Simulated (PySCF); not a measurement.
## Solvent effects on NMR parameters

Geometry (Å), atoms numbered from 1 in this order:
```xyz
25

C    -3.058    1.470   -0.301
C    -2.325    0.433   -0.702
P    -1.170   -0.398    0.424
C    -1.656   -2.151    0.340
S    -1.139    0.332    2.239
C     0.445   -0.307   -0.449
C     0.872    1.160   -0.671
C     2.369    1.175   -0.372
C     2.487    0.197    0.791
C     1.578   -0.963    0.382
H    -3.752    1.982   -0.975
H    -2.971    1.828    0.732
H    -2.387    0.048   -1.728
H    -2.638   -2.254    0.822
H    -1.709   -2.503   -0.702
H    -0.924   -2.750    0.899
H     0.309   -0.832   -1.410
H     0.613    1.524   -1.676
H     0.353    1.806    0.058
H     2.748    2.182   -0.140
H     2.938    0.801   -1.242
H     2.082    0.663    1.704
H     3.519   -0.122    1.002
H     1.202   -1.511    1.260
H     2.124   -1.683   -0.247
```

GIAO PBE0/pcSseg-1 in PySCF on one PBE0-D3(BJ)/def2-SVP conformer, non-relativistic, equivalent nuclei averaged. Solvents enter as an IEF-PCM continuum (acetonitrile with ε = 35.7, water with ε = 78.4) around the gas-phase geometry. Shifts are referred to TMS, CS2 computed in the same medium.

Gas phase, δ in ppm: C1 147.3, C2 139.9, C6 39.5, C8 31.0, C9 30.0, C7 28.9, C10 28.5, C4 22.2, S5 -329.2, H12 6.94, H11 6.57, H13 6.19, H24 2.00, H17 1.76. Dipole moment 4.36 D.

(1) How does each δ change in the continuum?

(2) Which of the listed nuclei move most (in ppm), and what does the model miss?

Results:

(1) 
```
atoms                         environment  Δδ, acetonitrile  Δδ, water
   C1                terminal =CH2 carbon               0.0        0.0
   C2                           alkene CH              +2.5       +2.7
   C6                  sp3 CH bonded to P              +1.0       +1.0
   C8                   sp3 CH2 in a ring              +0.4       +0.4
   C9                   sp3 CH2 in a ring              +1.3       +1.3
   C7                   sp3 CH2 in a ring              +1.1       +1.1
  C10                   sp3 CH2 in a ring              +0.8       +0.9
   C4           methyl carbon bonded to P              +0.5       +0.5
   S5                  sulfur bonded to P             -20.2      -20.8
  H12  hydrogen on a terminal =CH2 carbon             -0.22      -0.24
  H11  hydrogen on a terminal =CH2 carbon             +0.18      +0.18
  H13            hydrogen on an alkene CH             +0.44      +0.46
  H24    hydrogen on an sp3 CH2 in a ring             -0.12      -0.12
  H17   hydrogen on an sp3 CH bonded to P             +0.52      +0.55
```

Changes are relative to the gas phase. The dipole moment becomes 6.72 D in acetonitrile, 6.81 D in water.

(2) S5 (sulfur bonded to P, -20.8 ppm) in water. A continuum only polarises the solute; specific hydrogen bonds, the anisotropy of aromatic solvents and changes of geometry or conformer are outside it.

Time and hardware: 3 timed runs behind this (PBE0/pcSseg-1 NMR shielding; inputs of 25 atoms) took 76 to 81 s of wall time each, on one thread of Arm Neoverse V1. The hosts were shared with other jobs.
